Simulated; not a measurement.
Species: Ra43+. Configuration: [Kr] 4d9. Method: Dirac Kohn-Sham, relativistic LDA (MacDonald-Vosko exchange, VWN5 correlation), spin-unpolarised, spherical densities, finite nucleus; open shells fill j = l - 1/2 first; Fermi nuclear charge, rms radius 5.7211 fm; computed with a radial shooting solver on a logarithmic mesh with Libxc functionals.

Normalised radial functions P(r) = r R(r) (large component), r in bohr:

| r | 3d5/2 | 4s1/2 | 4d3/2 |
|---|---|---|---|
| 0.0008358 | 0.0000 | 0.2435 | 0.0001 |
| 0.0009499 | 0.0000 | 0.2655 | 0.0001 |
| 0.00108 | 0.0001 | 0.2889 | 0.0002 |
| 0.001227 | 0.0001 | 0.3138 | 0.0002 |
| 0.001395 | 0.0001 | 0.3400 | 0.0003 |
| 0.001585 | 0.0002 | 0.3673 | 0.0004 |
| 0.001802 | 0.0003 | 0.3957 | 0.0005 |
| 0.002048 | 0.0004 | 0.4246 | 0.0007 |
| 0.002309 | 0.0005 | 0.4520 | 0.0009 |
| 0.002624 | 0.0008 | 0.4809 | 0.0012 |
| 0.002982 | 0.0011 | 0.5088 | 0.0016 |
| 0.003389 | 0.0016 | 0.5348 | 0.0022 |
| 0.003852 | 0.0023 | 0.5577 | 0.0029 |
| 0.004378 | 0.0033 | 0.5762 | 0.0039 |
| 0.004976 | 0.0047 | 0.5887 | 0.0053 |
| 0.005656 | 0.0066 | 0.5932 | 0.0072 |
| 0.006428 | 0.0095 | 0.5877 | 0.0098 |
| 0.007306 | 0.0134 | 0.5699 | 0.0133 |
| 0.008303 | 0.0190 | 0.5371 | 0.0181 |
| 0.009437 | 0.0268 | 0.4869 | 0.0245 |
| 0.01073 | 0.0376 | 0.4171 | 0.0333 |
| 0.01219 | 0.0525 | 0.3259 | 0.0450 |
| 0.01385 | 0.0730 | 0.2123 | 0.0607 |
| 0.01575 | 0.1008 | 0.0770 | 0.0816 |
| 0.0179 | 0.1382 | -0.0778 | 0.1090 |
| 0.02034 | 0.1881 | -0.2470 | 0.1447 |
| 0.02312 | 0.2537 | -0.4224 | 0.1908 |
| 0.02628 | 0.3388 | -0.5925 | 0.2491 |
| 0.02986 | 0.4475 | -0.7418 | 0.3219 |
| 0.03367 | 0.5743 | -0.8466 | 0.4046 |
| 0.03827 | 0.7394 | -0.9017 | 0.5091 |
| 0.04349 | 0.9372 | -0.8789 | 0.6296 |
| 0.04943 | 1.1672 | -0.7623 | 0.7632 |
| 0.05618 | 1.4254 | -0.5443 | 0.9033 |
| 0.06386 | 1.7029 | -0.2310 | 1.0394 |
| 0.07258 | 1.9849 | 0.1540 | 1.1558 |
| 0.08249 | 2.2510 | 0.5669 | 1.2321 |
| 0.09375 | 2.4757 | 0.9451 | 1.2446 |
| 0.1066 | 2.6312 | 1.2148 | 1.1686 |
| 0.1211 | 2.6919 | 1.3039 | 0.9835 |
| 0.1376 | 2.6392 | 1.1600 | 0.6786 |
| 0.1564 | 2.4674 | 0.7693 | 0.2596 |
| 0.1778 | 2.1874 | 0.1703 | -0.2460 |
| 0.2021 | 1.8270 | -0.5447 | -0.7879 |
| 0.2297 | 1.4274 | -1.2447 | -1.2973 |
| 0.261 | 1.0348 | -1.7923 | -1.6996 |
| 0.2967 | 0.6897 | -2.0833 | -1.9314 |
| 0.3372 | 0.4182 | -2.0797 | -1.9592 |
| 0.3832 | 0.2281 | -1.8210 | -1.7915 |
| 0.4356 | 0.1103 | -1.4065 | -1.4781 |
| 0.4911 | 0.0494 | -0.9830 | -1.1198 |
| 0.5582 | 0.0181 | -0.5884 | -0.7447 |
| 0.6344 | 0.0056 | -0.3041 | -0.4364 |
| 0.721 | 0.0014 | -0.1337 | -0.2221 |
| 0.8195 | 0.0003 | -0.0491 | -0.0965 |
| 0.9314 | 0.0000 | -0.0147 | -0.0351 |
| 1.059 | 0.0000 | -0.0035 | -0.0105 |
| 1.203 | 0.0000 | -0.0007 | -0.0025 |
| 1.367 | 0.0000 | -0.0001 | -0.0005 |
| 1.554 | 0.0000 | 0.0000 | -0.0001 |
| 1.766 | 0.0000 | 0.0000 | 0.0000 |

3d5/2: eigenvalue -4945.6 eV, 0 radial nodes, <r> = 0.147 bohr, 90 % of the charge inside 0.226 bohr. 4s1/2: eigenvalue -2856.3 eV, 3 radial nodes at r = 0.0168, 0.0691, 0.184 bohr, <r> = 0.323 bohr, 90 % of the charge inside 0.459 bohr. 4d3/2: eigenvalue -2284.4 eV, 1 radial node at r = 0.167 bohr, <r> = 0.334 bohr, 90 % of the charge inside 0.488 bohr.

Run time: the run behind this took 0.14 s of wall time on one thread (processor not recorded).
